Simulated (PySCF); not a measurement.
## A survey of $^{29}$Si NMR shifts

- coordinates at the GFN2-xTB level
- shielding tensors at PBE0/pcSseg-1 (GIAO)
- code: PySCF
- in vacuum, single conformer, averaged over atoms made equivalent by symmetry, fast rotation or ring inversion, non-relativistic Hamiltonian

Shieldings were converted by a linear fit to measured shifts: $^{29}$Si: δ = 279.94 − 0.822σ (rms 8.9 ppm, 72 shifts, 25.8 ppm with the 6 outliers that the fit left out vs TMS, solution or neat liquid). A few per cent of atoms miss by over 2 rms, more outside the fitted compound classes.

Question: Give the $^{29}$Si shifts of `CCS[Si@H](N)[SiH2][SiH2]C#N`, `C#CC1=CC(F)=C[SiH2]1`.

Answer: 
```csv
compound,environment,δ (ppm)
[CH3:1][CH2:2][S:3][Si@H:4]([NH2:5])[SiH2:6][SiH2:7][C:8]#[N:9],"Si4: silicon bonded to N, S, Si, H",-21.5
[CH3:1][CH2:2][S:3][Si@H:4]([NH2:5])[SiH2:6][SiH2:7][C:8]#[N:9],"Si7: silicon bonded to C, Si, 2 H",-93.8
[CH3:1][CH2:2][S:3][Si@H:4]([NH2:5])[SiH2:6][SiH2:7][C:8]#[N:9],"Si6: silicon bonded to 2 Si, 2 H",-120.2
C#CC1=CC(F)=C[SiH2]1,"silicon bonded to 2 C, 2 H, in a 5-membered ring",-41.8
```

Question: Order these by $^{29}$Si shift, lowest first.
A. CO[Si@@H](Cl)C1=C(Cl)CC1
B. CC[Si@@H](Cl)[C@@H](C)OC
C. C#C[C@H](C)C(=O)[SiH3]
D. OC[C@@H]1CS[C@@H]1O[SiH3]

Answer: C (-85.7 ppm, silicon bonded to C, 3 H), D (-40.9 ppm, silicon bonded to O, 3 H), A (-26.9 ppm, silicon bonded to C, Cl, O, H), B (-5.8 ppm, silicon bonded to 2 C, Cl, H).

Timing: 6 timed runs behind this (PBE0/pcSseg-1 NMR shielding; inputs of 13 to 21 atoms) took 24 s to 2.3 min of wall time each (median 41 s), on one thread of various Arm Neoverse and Intel Xeon processors. The hosts were shared with other jobs.
